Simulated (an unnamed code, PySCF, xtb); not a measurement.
Energy difference R1 → P1 + P2, each structure at its B3LYP-D3(BJ)/def2-TZVP stationary point, reached from a drawn start (curvature not checked).
R1, Cl4H3NSi (SMILES Cl[Si](Cl)(Cl)Cl.N) (charge 0, multiplicity 1):
```xyz
9

Si    -0.0001    -0.0001    -1.5843
N     -0.0002     0.0000     1.7635
H      0.4125     0.8497     2.1311
H     -0.9414    -0.0676     2.1334
H      0.5298    -0.7815     2.1322
Cl    -0.0001    -0.0003    -3.6293
Cl     1.9364     0.1465    -0.9820
Cl    -1.0955     1.6035    -0.9822
Cl    -0.8416    -1.7503    -0.9823
```
P1: Cl3H2NSi (SMILES N[Si](Cl)(Cl)Cl), charge 0, multiplicity 1.
P2: HCl (SMILES Cl), charge 0, multiplicity 1.

| level | reaction energy (eV) | minus MP2/CBS(aug-cc-pV(T+d)Z, aug-cc-pV(Q+d)Z) + ΔCCSD(T)/aug-cc-pV(D+d)Z |
|---|---|---|
| GFN1-xTB | 1.379 | 1.041 |
| GFN2-xTB | 0.211 | -0.127 |
| HF/aug-cc-pV(Q+d)Z | 0.095 | -0.242 |
| SVWN5/def2-TZVPPD | 0.375 | 0.038 |
| PBE-D3(BJ)/def2-TZVPPD | 0.388 | 0.050 |
| BLYP/def2-TZVPPD | 0.183 | -0.155 |
| BLYP-D3(BJ)/def2-TZVPPD | 0.358 | 0.020 |
| revPBE/def2-TZVPPD | 0.235 | -0.102 |
| r2SCAN-D4/def2-TZVPPD | 0.355 | 0.018 |
| B97M-V/def2-TZVPPD | 0.379 | 0.042 |
| B3LYP/def2-TZVPPD | 0.192 | -0.145 |
| B3LYP-D4/def2-TZVPPD | 0.341 | 0.004 |
| PBE0-D3(BJ)/def2-TZVPPD | 0.363 | 0.025 |
| B2PLYP/def2-TZVPPD | 0.256 | -0.082 |
| MP2/aug-cc-pV(D+d)Z | 0.340 | 0.003 |
| MP2/aug-cc-pV(T+d)Z | 0.348 | 0.011 |
| SCS-MP2/aug-cc-pV(D+d)Z | 0.297 | -0.040 |
| SCS-MP2/aug-cc-pV(Q+d)Z | 0.303 | -0.034 |
| CCSD(T)/aug-cc-pV(D+d)Z | 0.298 | -0.039 |
| MP2/CBS(aug-cc-pV(T+d)Z, aug-cc-pV(Q+d)Z) + ΔCCSD(T)/aug-cc-pV(D+d)Z | 0.337 | 0.000 |

 The comparison column counts from a level with limits of its own.

P less R. No zero-point or thermal terms. One arrangement of each flexible species, with no search for the lowest. No counterpoise correction.

Correlated levels freeze the cores. CBS: X⁻³ extrapolation of the correlation energy, Hartree–Fock from the larger set.

The values were computed with the unnamed code; PySCF for the D3/D4 terms; xtb for the GFN methods. Each number belongs to the level named beside it.
